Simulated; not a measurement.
The geometry has C3v symmetry (within 0.05 Å) and had no frequency check at the DFT level, so a distortion to lower symmetry isn't ruled out.

Cartesian coordinates (Å):
```xyz
86

Ga    -0.6074    -0.6103    -0.6084
N      0.5777     0.5725     0.5735
N     -1.7013    -1.6984     0.5872
N     -1.6968     0.5853    -1.7014
Ga    -0.5578     1.6804     1.6771
N      0.5859    -1.7048    -1.6987
Ga     1.6813    -0.5645     1.6797
Ga     1.6848     1.6743    -0.5641
Ga    -2.9125    -0.6609     1.7178
Ga    -2.9079     1.7206    -0.6690
N     -1.6370     0.5437     2.8241
N     -1.6329     2.8271     0.5362
Ga    -0.6689    -2.9112     1.7204
Ga    -0.6604     1.7138    -2.9151
N      0.5401    -1.6390     2.8265
N      0.5478     2.8206    -1.6431
Ga     1.7158    -2.9182    -0.6630
Ga     1.7199    -0.6743    -2.9122
N      2.8254    -1.6451     0.5420
N      2.8291     0.5320    -1.6401
N     -3.9008     0.5453     0.5379
Ga    -2.8977    -2.8918    -0.5016
Ga    -2.8930    -0.5036    -2.8951
Ga    -0.5065    -2.8980    -2.8919
Ga    -0.6680    -0.6659     4.0205
Ga    -0.6607     4.0186    -0.6753
N      0.5350    -3.9056     0.5432
N      0.5436     0.5324    -3.9044
N      0.6459     2.8217     2.8180
N      2.8255     0.6376     2.8199
N      2.8276     2.8173     0.6368
Ga     4.0223    -0.6788    -0.6685
N     -3.9181    -1.6420    -1.6446
N     -1.6498    -3.9176    -1.6418
N     -1.6457    -1.6479    -3.9167
Ga     1.8032     1.7981     4.0536
Ga     1.8049     4.0544     1.7933
Ga     4.0621     1.7933     1.7949
Ga    -5.2337    -0.5608    -0.5700
Ga    -0.5747    -5.2360    -0.5643
Ga    -0.5662    -0.5747    -5.2349
N      0.5818     0.5817     5.0677
N      0.5873     5.0670     0.5723
N      5.0728     0.5718     0.5752
H     -3.7666    -1.4274     2.8009
H     -3.7568     2.8045    -1.4402
H     -2.2814     1.1115     3.3959
H     -2.2774     3.4010     1.1019
H     -1.4388    -3.7603     2.8049
H     -1.4259     2.7982    -3.7679
H      1.1054    -2.2853     3.3986
H      1.1149     3.3906    -2.2898
H      2.7994    -3.7713    -1.4293
H      2.8020    -1.4470    -3.7618
H      3.3959    -2.2912     1.1094
H      3.4014     1.0971    -2.2865
H     -4.5267     1.1274     1.1169
H     -3.8153    -3.8058     0.4032
H     -3.8081     0.4017    -3.8111
H      0.3937    -3.8178    -3.8085
H     -1.4810    -1.4744     5.0958
H     -1.4688     5.0929    -1.4902
H      1.1142    -4.5318     1.1247
H      1.1250     1.1116    -4.5308
H      0.0442     3.4160     3.4114
H      3.4179     0.0345     3.4139
H      3.4211     3.4093     0.0330
H      5.0954    -1.4945    -1.4772
H     -4.5201    -2.2366    -2.2383
H     -2.2449    -4.5179    -2.2364
H     -2.2414    -2.2423    -4.5167
H      2.6698     2.6654     5.0473
H      2.6721     5.0488     2.6594
H      5.0587     2.6577     2.6612
H     -5.9913     0.4603    -1.5205
H     -5.9999    -1.5071     0.4485
H      0.4436    -5.9992    -1.5134
H     -1.5239    -5.9963     0.4558
H      0.4525    -1.5261    -5.9946
H     -1.5131     0.4454    -5.9983
H      0.0022     1.1478     5.7067
H      1.1459     0.0009     5.7075
H      0.0067     5.7077     1.1355
H      1.1534     5.7050    -0.0085
H      5.7148    -0.0062     1.1396
H      5.7097     1.1357    -0.0089
```
Charge 0, multiplicity 1.

### Question
Predict the HOMO, LUMO, total energy, HOMO–LUMO gap and dipole moment from PBE-D3(BJ)/def2-SVP.

### Answer

The HOMO comes out as -5.35 eV. The LUMO is -1.93 eV, the total energy is -43564.2311 Ha and the HOMO–LUMO gap comes out as 3.43 eV. The dipole moment is 4.736 e·Å.
